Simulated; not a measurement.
Gas-phase electronic energies from the program, PBE0-D4/def2-TZVP geometries. CBS: MP2 limit from def2 TZ/QZ plus the TZ coupled-cluster correction, frozen cores. This one scheme is used for every species. DFT in def2-TZVPP. B3LYP here is the variant with VWN-RPA as its local correlation; programs differ in this. HSE06 is defined as in plane-wave codes. For Ge outer-core shells are correlated without core-valence functions, which leaves a few kJ/mol of doubt a bond. Scalar relativity is left out up to krypton. Each species was taken in one conformer, which may not be the lowest.

Reaction (ligand exchange at the Si–C bond): `OC[SiH](O)F` + `[NH2][GeH3]` → `O[SiH](F)[NH][GeH3]` + CH₃OH

```tsv
level	ΔE (kJ/mol)	difference from CCSD(T)/CBS
LDA (SPW92)	-83.1	13.3
PBE-D4	-82.3	14.1
revPBE-D4	-82.2	14.2
BLYP-D4	-88.1	8.3
r2SCAN-D4	-91.2	5.2
B97M-V	-93.6	2.8
PBE0-D4	-89.8	6.6
B3LYP-D4	-93.9	2.5
r2SCANh-D4	-93.2	3.2
r2SCAN0-D4	-95.9	0.5
CAM-B3LYP-D4	-95.8	0.6
ωB97M-V	-92.1	4.3
B2PLYP	-94.7	1.7
PBE-QIDH	-96.3	0.1
PBE	-80.3	16.1
BLYP	-84.6	11.8
r2SCAN	-90.6	5.8
PBE0	-87.9	8.5
B3LYP	-90.7	5.7
r2SCANh	-92.5	3.9
r2SCAN0	-95.1	1.3
HSE06	-87.9	8.5
BHLYP	-99.0	-2.6
CAM-B3LYP	-93.6	2.8
LC-ωPBE	-90.3	6.1
RPA@PBE/def2-TZVPP	-94.4	2.0
HF/def2-SVP	-107.2	-10.8
MP2/def2-SVP	-98.0	-1.6
CCSD/def2-SVP	-96.9	-0.5
CCSD(T)/def2-SVP	-95.3	1.1
HF/def2-TZVPP	-108.3	-11.9
MP2/def2-TZVPP	-99.7	-3.3
SCS-MP2/def2-TZVPP	-100.1	-3.7
CCSD/def2-TZVPP	-98.5	-2.1
CCSD(T)/def2-TZVPP	-96.8	-0.4
HF/def2-QZVPP	-109.5	-13.1
MP2/def2-QZVPP	-100.0	-3.6
SCS-MP2/def2-QZVPP	-100.2	-3.8
HF/CBS(def2)	-109.7	-13.3
MP2/CBS(def2)	-99.4	-3.0
CCSD(T)/CBS	-96.4	0
```

Largest T1 diagnostic among the species: 0.012.

Leaving LDA and LC-ωPBE aside and taking each functional with its dispersion term where it has one, the values, not all of them listed here, spread over 20.8 kJ/mol, from BHLYP-D4 to revPBE-D4. In def2-TZVPP, CCSD(T) changes the Hartree–Fock value by +11.5 kJ/mol (the triples alone add +1.7 kJ/mol) and MP2 changes it by +8.6 kJ/mol.

CCSD(T)/CBS has its own doubt, a few kJ/mol and more with outer-core shells, so smaller differences from it don't rank the levels.

Wall times of runs on species here (6 to 11 atoms): BLYP-D4/def2-TZVPP single point (4 runs), 1.1 to 3.7 s each on 2 to 4 threads; CAM-B3LYP-D4/def2-TZVPP single point (4 runs), 1.4 to 6.5 s each on 2 to 4 threads; r2SCANh-D4/def2-TZVPP single point (4 runs), 2.2 to 9 s each on 2 to 4 threads; r2SCAN-D4/def2-TZVPP single point (4 runs), 2.6 to 9 s each on 2 to 4 threads; MP2/def2-QZVPP single point (3 runs), 7 to 20 s each on 2 to 4 threads, plus one NVIDIA H100 GPU for one of the runs; CCSD(T)/def2-QZVPP single point, 87 s on 2 threads. They ran on AMD EPYC 7R13 or Arm Neoverse V1 (where recorded). Some hosts and some GPUs were shared, so the times are rough. The program was a development build.
